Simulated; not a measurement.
Wavefunction ladder for CH9AlSSi2

```
atom   x (Å)   y (Å)   z (Å)
 Al1  -1.124   1.205  -0.942
  C2   0.398   0.544   0.126
 Si3   2.170   0.896  -0.316
  S4  -0.181  -1.030  -0.697
 Si5  -1.346  -1.890   0.893
  H6  -2.541   1.281  -0.237
  H7  -0.816   1.747  -2.397
  H8   0.243   0.477   1.205
  H9   3.110  -0.120   0.235
 H10   2.313   0.912  -1.795
 H11   2.532   2.231   0.232
 H12  -0.409  -2.421   1.913
 H13  -2.210  -0.847   1.492
 H14  -2.140  -2.984   0.286
```

Charge 0, multiplicity 1. The bonds changed during the relaxation, so this is another structure than the one it started from. The structure was optimised at the PBE0-D4/def2-TZVP level. It is one conformer, not always the lowest. Frozen core, restricted reference. CBS rows extrapolate triple and quadruple zeta; past MP2 they add the triple-zeta difference.

```tsv
basis	HF (Eh)	MP2 corr.	CCSD corr.	(T)	CCSD(T) total
def2-TZVPP	?	-0.69445	-0.77079	-0.03243	?
def2-QZVPP	?	?	–	–	–
CBS(def2)	-1260.52844	?	-0.86086	as TZ	?
```

Q: Fill in the withheld values. (An estimate is asked.)

A: the program gave: def2-TZVPP HF (Eh): -1260.48476; def2-TZVPP CCSD(T) total: -1261.28798; def2-QZVPP HF (Eh): -1260.52315; def2-QZVPP MP2 corr.: -0.74619; CBS(def2) MP2 corr.: -0.78452; CBS(def2) CCSD(T) total: -1261.42173.

Wall-clock times of runs on this molecule (14 atoms): PBE0-D4/def2-TZVPP single point, 6.5 s; MP2/def2-QZVPP single point, 43 s; PBE0-D4/def2-TZVP relaxation, 58 s; CCSD(T)/def2-TZVPP single point, 18 min. They ran on 4 threads of Arm Neoverse V2. The hosts were shared, and the program was a development build.
